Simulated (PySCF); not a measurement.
Electronic absorption of Hf(C5H4NH2)Cl3

Compound: Hf(C5H4NH2)Cl3, C5H6Cl3HfN (singlet state).
Geometry (PBE0-D3(BJ)/def2-SVP, Å), atoms numbered from 1 in this order:
```xyz
16
C5H6Cl3HfN angstrom
Hf     0.5064    0.0323   -1.4126
C     -0.8631   -0.0418    0.6981
N     -2.2149   -0.0961    0.4925
C      0.0276   -1.1514    0.7050
C      1.3580   -0.6534    0.8078
C      1.2989    0.7522    0.8165
C     -0.0687    1.1384    0.7187
H     -2.7656    0.7335    0.6566
H     -2.6890   -0.9793    0.6107
H     -0.2633   -2.1995    0.6627
H      2.2632   -1.2583    0.8385
H      2.1504    1.4303    0.8562
H     -0.4475    2.1586    0.6888
Cl     2.7199    0.0354   -2.2308
Cl    -0.5281    1.9086   -2.4156
Cl    -0.5186   -1.8433   -2.4268
```

Method used: PySCF 2.14.0, density-fitted response routines, TDDFT B3LYP/def2-SVPD, vertical, gas phase, core orbitals frozen in the response, def2 core potentials past Kr. Spin–orbit coupling is left out.

List the vertical singlet excitations with oscillator strengths and describe the spectrum.

| state | E (eV) | λ (nm) | ν̃ (cm⁻¹) | f | main configurations (H = HOMO, L = LUMO) |
| --- | --- | --- | --- | --- | --- |
| S1 | 3.80 | 325.9 | 30690 | 0.0040 | H→L (98%) |
| S2 | 4.09 | 303.0 | 33010 | 0.011 | H→L+1 (82%), H→L+2 (17%) |
| S3 | 4.37 | 283.8 | 35240 | 0.061 | H→L+2 (80%), H→L+1 (16%) |
| S4 | 4.84 | 256.3 | 39010 | 0.022 | H-1→L (96%) |
| S5 | 5.01 | 247.7 | 40370 | 0.014 | H-1→L+1 (95%) |
| S6 | 5.27 | 235.0 | 42540 | 0.013 | H-1→L+2 (96%) |
| S7 | 5.42 | 228.7 | 43730 | 0.0003 | H→L+3 (97%) |
| S8 | 5.64 | 219.8 | 45490 | 0.0064 | H→L+4 (81%), H→L+5 (12%) |
| S9 | 5.73 | 216.5 | 46190 | 0.0090 | H-3→L (53%), H-2→L (35%) |
| S10 | 5.74 | 215.9 | 46310 | 0.017 | H-2→L (52%), H-3→L (35%) |

Triplets, Tamm–Dancoff:

```csv
state,E (eV),λ (nm),"main configurations (H = HOMO, L = LUMO)"
T1,3.45,359.4,H→L (98%)
T2,3.69,336.0,H→L+1 (94%)
T3,4.12,301.2,H→L+2 (94%)
T4,4.45,278.6,H-1→L (95%)
```

The lowest singlet lies at 3.80 eV (326 nm, ultraviolet) and is very weak; its leading configuration is HOMO→LUMO (98%). The most intense listed level is S3 at 4.37 eV (284 nm, f = 0.061), 0.56 eV above S1. For S1 the Löwdin share of hafnium is at most 11% in HOMO and 50% in LUMO (ligand-to-metal charge transfer by this measure); for S3 the Löwdin share of hafnium is at most 11% in HOMO and 66% in LUMO+2 (ligand-to-metal charge transfer by this measure). Of the 10 states listed, 6 reach f = 0.01 and 1 stays under 0.0005. Weighted by f, the mean energy of these states is 4.81 eV. All these states lie below the vertical ionisation energy of 8.35 eV (ΔSCF). Singlets were solved by full linear response, triplets in the Tamm–Dancoff approximation.

On one thread, Arm Neoverse V1 (aarch64), shared host with 32 logical CPUs at a one-minute load of 22, this took 7.8 min wall (grids of density and orbitals included) and 1.5 GiB of memory at its peak.
